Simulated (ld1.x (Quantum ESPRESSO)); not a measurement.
# radon: excitation energies, all-electron against TM

Rn (Z = 86), norm-conserving Troullier–Martins (Kleinman–Bylander form), made with ld1.x (Quantum ESPRESSO) 7.5 (revPBE, scalar-relativistic). Core [Xe] 4f14, reference 5d10 6s2 6p6. Waves: 6s (bound): rc 1.25 bohr; 5d (bound): rc 0.95 bohr; 6p (bound): rc 2.10 bohr. Local part: the p channel. Core correction: Bessel-smoothed model core inside 0.80 bohr.

Energies are relative to the spin-unpolarised reference configuration 5d10 6s2 6p6; without spin polarisation the order of configurations can differ from experiment.

```tsv
valence configuration	charge	ΔE all-electron (eV)	error AE − PS (meV)
5d10 6s2 6p5	+1	11.703	-4.2
5d10 6s2 6p4	+2	32.034	-8.1
5d10 6s2 6p3	+3	61.677	-12
5d9 6s2 6p6	+1	53.207	-272
5d10 6s2 6p2	+4	101.179	-21
```

Problem. What are ΔE and the potential's error for 5d10 6s2 6p5.5?

Solution. ΔE = 4.823 eV all-electron; the error (AE − PS) is -2.0 meV.

Problem. What are ΔE and the potential's error for 5d10 6s1 6p6?

Solution. ΔE = 26.658 eV all-electron; the error (AE − PS) is -46 meV.

The run behind this took 1.4 s on one thread (processor not recorded).
